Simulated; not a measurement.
All-electron atom: Pu LXXXV in [Ne].

Method: scalar-relativistic Kohn-Sham, SCAN, spin-polarised, spherical densities, finite nucleus; meta-GGA in the generalised Kohn-Sham scheme; Fermi nuclear charge, rms radius 5.8948 fm; computed with a radial shooting solver on a logarithmic mesh with Libxc functionals.

Energy parts (Ry):
total: -38052.8958
kinetic: 47945.2256
electron-nucleus: -87805.8620
Hartree: 2186.8333
exchange-correlation: -379.0928

Orbitals (lengths in bohr, moments of r in powers of bohr; <r^-3> diverges for s and p1/2; r(90%) holds 90 % of the orbital's charge):
orbital  occ.  eigenvalue (Ry)      <r^2>  <r^-3>  <1/r>  r(90%)
1s          2        -9640.405  0.0002459       -  127.5  0.0245
2s          2        -2312.104   0.003565       -  30.51  0.0854
2p          6        -2017.204   0.003185   53890  25.19  0.0833

The highest occupied level is 2p at -27445 eV. The electron density at the nucleus is 7.727e+06 e/bohr^3 (large components only). For comparison, the ionisation energy in NIST's Atomic Spectra Database is 26480 eV (theoretical). In exact Kohn-Sham theory the highest level is minus the ionisation energy; the functional's error, spin-orbit coupling or QED terms that a run lacks, the filling of open shells and the uncertainty of a tabulated value can all part the two. The density falls to 0.001 e/bohr^3 at r = 0.25 bohr. Summed over all electrons, <r^2> = 0.02673 bohr^2, which gives a Langevin (diamagnetic) susceptibility term of -0.0212 x 10^-6 cm^3/mol.

Beside tabulated values, note that scalar-relativistic runs lack spin-orbit coupling.

Timing: the calculation behind this needed 0.09 s (wall time) on one thread (processor not recorded).
